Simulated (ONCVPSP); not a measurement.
## Plane-wave convergence, ONCV potential for erbium (Er)

ONCVPSP 4.0.1 input, shortened (lines: element, Z, core and valence counts, functional; n l f; lmax; l rc ep ncon nbas qcut; lloc lpopt rc5 dvloc0; l nproj debl; icmod fcfact rcfact), PBE, scalar-relativistic:

```
  Er 68.00    9    3        4      upf
    1    0    2.00
    2    0    2.00
    2    1    6.00
    3    0    2.00
    3    1    6.00
    3    2   10.00
    4    0    2.00
    4    1    6.00
    4    2   10.00
    4    3   12.00
    5    0    2.00
    5    1    6.00
    3
    0    2.10    0.00    3    8    4.50
    1    2.15    0.00    4    8    8.20
    2    1.75    0.46    4    8    6.30
    3    1.05    0.00    4    8   13.40
    4    5    0.95   -1.00
    0    3    1.70
    1    1    1.90
    2    2    1.20
    3    2    0.40
    0    0.00    0.00
```

In the s channel the program set the typed energies aside and used -2.437, 0.050, 1.750 Ha. In the d channel the program set the typed energies aside and used 0.050, 1.250 Ha. In the f channel the program set the typed energies aside and used -0.641, 0.250 Ha.

Question: For each optimised wave give the share of its norm inside rc, the residual kinetic energy above qcut (Ha) and the cutoffs (Ha) for errors of 10, 1, 0.1 and 0.01 mHa per electron.

Answer:

| wave | norm inside rc | residual KE | 10 mHa | 1 mHa | 0.1 mHa | 0.01 mHa |
| --- | --- | --- | --- | --- | --- | --- |
| 5s | 0.961 | 3.8e-05 | 3.3 | 4.5 | 8.9 | 41.5 |
| s projector 2 | 0.079 | 1.5e-04 | 3.1 | 7.2 | 11.8 | 53.5 |
| s projector 3 | 0.097 | 7.3e-04 | 6.4 | 9.7 | 18.8 | 43.6 |
| 5p | 0.890 | 7.6e-09 | 6.1 | 15.3 | 20.0 | 23.8 |
| d projector 1 | 0.128 | 4.7e-06 | 6.7 | 9.3 | 11.5 | 15.0 |
| d projector 2 | 0.092 | 8.8e-06 | 7.8 | 10.4 | 12.8 | 19.3 |
| 4f | 0.772 | 3.1e-03 | 83.1 | 158.8 | 251.3 | 391.2 |
| f projector 2 | 0.033 | 2.7e-04 | 69.2 | 83.3 | 103.5 | 185.4 |

The occupied waves need 159 Ha and 251 Ha for 1 and 0.1 mHa. Note: ghosts flagged at negative energy: s at -50.5 eV, p at -35.1 eV; no localised positive-energy state flagged. A true bound ghost makes a file unfit for plane-wave use. 4 of 4 tests not solved or not reliable.

Timing: the ONCVPSP run behind this took 5.9 s of wall time on one thread (processor not recorded).
